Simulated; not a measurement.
One step, two centres

Four-centre ligand exchange, with the central atom changed down its group and all else kept; in the first member these bonds form or tighten: B–N, H–O; these break or loosen: B–O, H–N.

Gas-phase electronic energies, without zero-point energy, by CCSD(T) at an estimated basis limit (MP2 extrapolated from triple and quadruple zeta, plus CCSD(T) − MP2 in triple zeta); the program, def2-TZVPP and QZVPP, frozen cores, on PBE0-D4/def2-TZVP structures. Extrapolation: Hartree–Fock as exp(−7.88 √X), correlation as X^−2.97. All energies, in kcal/mol, count from the separated reactants, without counterpoise correction; the start and end structures are the complexes reached by relaxing down from the saddle, and deeper ones may exist. Brackets give SMILES, or, where every atom is bracketed, only which atoms are joined. Steps whose reference was doubtful or whose search ended elsewhere are left out.

| reactants | products | start structure | saddle | end structure | saddle by PBE0-D4/TZ |
| --- | --- | --- | --- | --- | --- |
| CH₅N ([CH3][NH2]) + BH₃O ([BH2][OH]) | CH₆BN ([BH2][NH][CH3]) + H₂O | -17.35 | 10.63 | -7.62 | 6.09 |
| AlH₃O ([OH][AlH2]) + CH₅N ([CH3][NH2]) | CH₆AlN ([CH3][NH][AlH2]) + H₂O, still joined by a dative Al–O bond | -30.75 | ? | -6.13 | -7.49 |

Task: What is the height of the saddle for AlH₃O ([OH][AlH2]) + CH₅N ([CH3][NH2])? (An estimate is asked for; the value comes from the calculation.)

Result: By the calculation: -4.20 kcal/mol relative to the separated reactants, the lower of the two; above its start structure the barrier is -4.20 − (-30.75) ≈ 26.55 kcal/mol.

Aluminium, larger and more positive than boron, binds the incoming molecule more strongly, and well and saddle both drop.

Task: How do the PBE0-D4 saddles lie against the coupled-cluster estimate?

Result: Both lower, by 3.29 to 4.54 kcal/mol.

No T1 diagnostic of these runs exceeds 0.014.

For scale, one of the runs: CCSD(T)/def2-TZVPP, 247 basis functions, launched by `dft run in.yaml --threads 4 --pin off --events-out ev --progress --plain --max-ram 9574MiB`. The run took 2.6 min on 4 CPU threads of an Intel Xeon (shared host), with 5.1 GiB of host memory at its peak.
